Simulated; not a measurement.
**Energy profile**

The step: CH₆OSSi ([CH3][O][SiH2][SH]) + H₂ → CH₆OSi ([CH3][O][SiH3]) + H₂S; bonds formed: Si1–H8, S2–H7; bonds broken: Si1–S2, H7–H8 (atoms numbered as in the saddle structure below).

```xyz
12
angstrom
Si 0.0272 -0.7210 -0.4021
S 0.3121 -2.6669 1.0966
O -0.4695 0.7638 -0.9415
C 0.1155 1.9714 -0.5229
H 1.5038 -0.7092 -0.4823
H -0.8895 -1.5217 -1.2294
H -0.1051 -0.9739 1.3798
H -0.3043 -0.0783 1.1685
H -0.9910 -2.9835 1.1727
H 1.1927 1.9918 -0.7293
H -0.3599 2.7918 -1.0628
H -0.0323 2.1357 0.5528
```

Electronic energies by CCSD(T) at an estimated basis limit (MP2 extrapolated from triple and quadruple zeta, plus CCSD(T) − MP2 in triple zeta), on PBE0-D4/def2-TZVP structures; CH8OSSi, closed shell; no counterpoise correction. Computed with an electronic-structure code (basis: def2-TZVPP and def2-QZVPP); correlated methods freeze the cores. Extrapolation: Hartree–Fock as exp(−7.88 √X), correlation as X^−2.97.

Problem. Give the profile in kcal/mol, counted from the separated reactants. (To be estimated.)

Solution. The calculation gives:
```csv
point,kcal/mol
"separated: CH6OSSi (linked as [CH3][O][SiH2][SH]; Si1, S2, O3, C4, H5, H6, H9, H10, H11, H12; singlet) + H2 (H7, H8; singlet)",0.00
start structure,-0.52
saddle,53.78
end structure,10.83
"separated: CH6OSi (linked as [CH3][O][SiH3]; Si1, O3, C4, H5, H6, H8, H10, H11, H12; singlet) + H2S (S2, H7, H9; singlet)",12.76
```

T1 diagnostic: at most 0.013.

For scale, one of the runs: CCSD(T)/def2-TZVPP, 258 basis functions, launched by `dft run in.yaml --threads 4 --pin off --events-out ev --progress --plain --max-ram 9574MiB`. The run took 70 s on 4 CPU threads of an Intel Xeon Platinum 8488C (shared host), with 5.7 GiB of host memory at its peak.
